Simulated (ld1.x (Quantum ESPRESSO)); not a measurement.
## Plane-wave convergence, PAW potential for neptunium (Np)

Np (Z = 93), PAW, made with ld1.x (Quantum ESPRESSO) 7.5 (PBEsol, scalar-relativistic). Core [Xe] 4f14 5d10, reference 5f4 6s2 6p6 6d1 7s1 7p0 (charge +1). Waves: 6s (bound): rcut 2.05, rcutus 2.65 bohr; 7s (bound): rcut 2.05, rcutus 2.65 bohr; 6p (bound): rcut 3.00, rcutus 3.60 bohr; 7p (bound, empty): rcut 3.00, rcutus 3.60 bohr; 6d (bound): rcut 2.80, rcutus 3.15 bohr; 6d channel at 1.65 Ry: rcut 2.80, rcutus 3.15 bohr; 5f (bound): rcut 1.95, rcutus 2.05 bohr; 5f channel at 0.15 Ry: rcut 1.95, rcutus 2.05 bohr. Local part: all-electron potential smoothed inside 3.45 bohr (lloc = -1). Core correction: Bessel-smoothed model core, default radius (core density twice the valence density). Augmentation charge: BG, radius 1.60 bohr.

The pseudo-atom Hamiltonian at the reference potential is diagonalised in spherical Bessel functions j_l(qr) that vanish at 20 bohr, with q² up to the cutoff. All-electron valence levels (Ry): 6s -4.1313, 7s -0.6966, 6p -2.2199, 7p -0.3924, 6d -0.5828, 5f -0.7683.

Problem. How do the lowest levels (Ry) of each channel move with the cutoff, and are there ghosts?

Solution.

```csv
cutoff (Ry),s #1,s #2,p #1,p #2,d #1,f #1,f #2,Σ f·Δε (mRy)
8,-4.1303,-0.6643,-2.2197,-0.3924,-0.5807,-0.1001,-0.0219,2710.8
10,-4.1308,-0.6833,-2.2198,-0.3924,-0.5825,-0.1717,-0.0568,2401.6
15,-4.1312,-0.6962,-2.2199,-0.3924,-0.5827,-0.5581,-0.0737,841.8
18,-4.1313,-0.6965,-2.2199,-0.3924,-0.5828,-0.6530,-0.0749,461.4
21,-4.1313,-0.6966,-2.2199,-0.3924,-0.5828,-0.7115,-0.0757,227.6
30,-4.1313,-0.6967,-2.2199,-0.3924,-0.5828,-0.7660,-0.0768,9.1
35,-4.1313,-0.6967,-2.2199,-0.3924,-0.5828,-0.7675,-0.0771,3.3
40,-4.1313,-0.6967,-2.2199,-0.3924,-0.5828,-0.7675,-0.0771,3.2
45,-4.1313,-0.6967,-2.2199,-0.3924,-0.5828,-0.7679,-0.0771,1.5
55,-4.1313,-0.6967,-2.2199,-0.3924,-0.5828,-0.7682,-0.0771,0.4
60,-4.1313,-0.6967,-2.2199,-0.3924,-0.5828,-0.7682,-0.0771,0.4
400,-4.1313,-0.6967,-2.2199,-0.3924,-0.5828,-0.7683,-0.0771,0.0
```

Result: no extra level below or beside the all-electron valence levels (s, p, d, f tested); 10 mRy is reached at 30 Ry and 1 mRy at 50 Ry.

Test run stopped at test 1 of 7 (negative rho).

Time and hardware: the calculation behind this needed 1.9 s (wall time) on one thread (processor not recorded).
